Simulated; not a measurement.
The gradient vanishes at this geometry of C2H7FSi (drawn as FCC[SiH3]).

```xyz
11

F     -0.8661     2.2594    -0.9178
C     -0.7075     0.8873    -0.7908
C      0.2543     0.5672     0.3248
Si     0.5174    -1.2937     0.5492
H     -0.3473     0.5122    -1.7539
H     -1.6986     0.4625    -0.6030
H     -0.1207     0.9900     1.2609
H      1.2183     1.0416     0.1210
H      1.9440    -1.6563     0.3453
H     -0.3001    -2.0422    -0.4454
H      0.1062    -1.7278     1.9097
```
Charge 0, spin multiplicity 1.

Task: Is this stationary point a minimum or a saddle point for PBE0/def2-TZVP, restricted? Give the evidence from the Hessian.

Result: First-order saddle, 124i cm⁻¹. Harmonic wavenumbers (cm⁻¹): 124i, 123, 192, 378, 573, 622, 752, 755, 933, 947, 950, 958 (the lowest ones). The lowest imaginary mode moves mainly H9, H11, H10. Stepping along it and relaxing lowers the energy by 1.33 kcal/mol: the bonds are kept (that point against this one: another conformation, C–C–Si–H torsions 60/180° against 0/120°), and the point group is then Cs (minimum).
